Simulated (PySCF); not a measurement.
# Dipole response of At²⁺ (astatine, charge +2)

[Xe] 4f14 5d10 6s2 6p3, high-spin 4S determinant. All numbers are calculated (PySCF 2.14, scalar relativity through the core potential, in aug-cc-pVQZ-PP with ECP60MDF (7s7p5d3f2g, 92 functions)). Coupled (time-dependent) response in atomic units; α is the mean over directions.

```tsv
method	mean α (bohr³)	C₆ (like pair)	S(−4)
UHF	15.86	129.1	42.70
PBE	15.98	129.7	45.34
PBE0	15.81	128.2	43.50
```

S(−4) is the Cauchy moment in α(ω) = α(0) + S(−4) ω² + …

α(iu) at UHF:

```csv
u (hartree),α(iu) (bohr³)
0,15.86
0.0500,15.76
0.100,15.45
0.200,14.34
0.300,12.86
0.500,9.822
0.750,6.975
1.00,5.161
1.50,3.211
2.00,2.244
3.00,1.306
5.00,0.6039
```

A single London oscillator, α(iu) = α/(1 + u²/ω²), gives C₆ = (3/4) ω α². Matching the computed C₆ needs ω = 4 × 129.1 / (3 × 15.86²) = 0.684 hartree.

For an ion, C₆ is the dispersion term alone; charge-induced terms of lower order in 1/R come first.

Energies and moments cover only the electrons outside the core potential. Spin-orbit coupling, which splits the p, d and f shells strongly at this Z, is absent. Spin-orbit coupling is strong in this species (close to jj coupling), so the high-spin LS determinant is a model state, not a physical level.
